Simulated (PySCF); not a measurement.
C₂H₃AuN (SMILES C[N+]#[C-]->[Au]), doublet, geometry from GFN2-xTB (such geometries of metal compounds can be far from the true shape) (the multiplicity is a formal guess) (core potentials on Au).

Input for PySCF:
```python
from pyscf import gto, scf, dft

mol = gto.Mole()
mol.atom = '''
    Au   -0.54339413   -0.35668584   -0.25701587
    C     2.63682431    1.86151860    1.47509506
    N     1.53316793    1.14161734    0.96100701
    C     1.27111041    0.47443271   -0.02646591
    H     2.33558046    2.90189346    1.61443911
    H     3.51578500    1.82487320    0.82077532
    H     2.89698662    1.44438510    2.45021541
'''
mol.basis = 'def2-svpd'
mol.ecp = {'Au': 'def2-svpd'}
mol.spin = 1
mol.verbose = 4
mol.build()

mf = dft.UKS(mol)
mf.xc = 'b3lyp5'
mf.grids.atom_grid = (99, 590)
mf.grids.prune = None
mf.kernel()
```

Task: What is the computed <S^2> (B3LYP5/def2-SVPD run with PySCF)?

Result: 0.757

Task: Predict the total energy from B3LYP5/def2-SVPD.

Result: -268.2440 Eh

Task: Predict the nuclear repulsion energy from B3LYP5/def2-SVPD.

Result: 135.2858 Eh

Task: Predict the number of basis functions from B3LYP5/def2-SVPD.

Result: 119

These values belong to the state on which the SCF converged, which isn't shown to be the lowest.
